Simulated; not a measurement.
Reaction (formal exchange of groups at the Si–C bond): `[AlH2][O]C[SiH2][SiH3]` + `C#CN` → `NC#C[SiH2][SiH3]` + `C[O][AlH2]`

Program: an electronic-structure code. Geometries: PBE0-D4/def2-TZVP. ΔE: electronic, gas phase. CCSD(T)/CBS is the MP2 limit (def2-TZVPP, def2-QZVPP) plus CCSD(T) − MP2 in def2-TZVPP, frozen cores. This one scheme is used for every species. Functionals use def2-TZVPP. B3LYP here is the variant with VWN-RPA as its local correlation; programs differ in this. Each species was taken in one conformer, which may not be the lowest.

(1) Is it downhill or uphill in electronic energy at CCSD(T)/CBS, and by how much? (Estimate.)

(2) What do these levels give: PBE0-D4, B3LYP-D4, ωB97X-V, PBE, r2SCAN, B3LYP, HF/def2-TZVPP, CCSD(T)/def2-TZVPP, HF/def2-QZVPP, MP2/def2-QZVPP, HF/CBS(def2), MP2/CBS(def2)? (An estimate is asked.)

Largest T1 diagnostic among the species: 0.014.

Results:

(1) The program gave: Downhill: ΔE = -0.65 eV.

(2) The program gave: PBE0-D4 -0.66, B3LYP-D4 -0.66, ωB97X-V -0.64, PBE -0.66, r2SCAN -0.71, B3LYP -0.70, HF/def2-TZVPP -0.76, CCSD(T)/def2-TZVPP -0.66, HF/def2-QZVPP -0.76, MP2/def2-QZVPP -0.70, HF/CBS(def2) -0.76, MP2/CBS(def2) -0.70 eV.

The D4 term adds +0.04 eV with B3LYP and +0.02 eV with PBE0; it sums over pairs of atoms, weighted by their polarisabilities, and B3LYP, whose exchange is more repulsive, gets the larger term. In def2-TZVPP, CCSD(T) changes the Hartree–Fock value by +0.10 eV (the triples alone add +0.00 eV) and MP2 changes it by +0.05 eV.

Wall times of runs on species here (6 to 14 atoms): PBE0-D4/def2-TZVPP single point (4 runs), 0.6 to 4.9 s each on 2 to 4 threads; wB97X-V/def2-TZVPP single point (4 runs), 1.6 to 12 s each on 2 to 4 threads; PBE0-D4/def2-TZVP relaxation (4 runs), 4.1 to 99 s each on 2 to 4 threads; CCSD(T)/def2-QZVPP single point, 2.9 min on 2 threads. They ran on Arm Neoverse V1 or Arm Neoverse V2 (where recorded). Some hosts were shared, so the times are rough. The program was a development build.
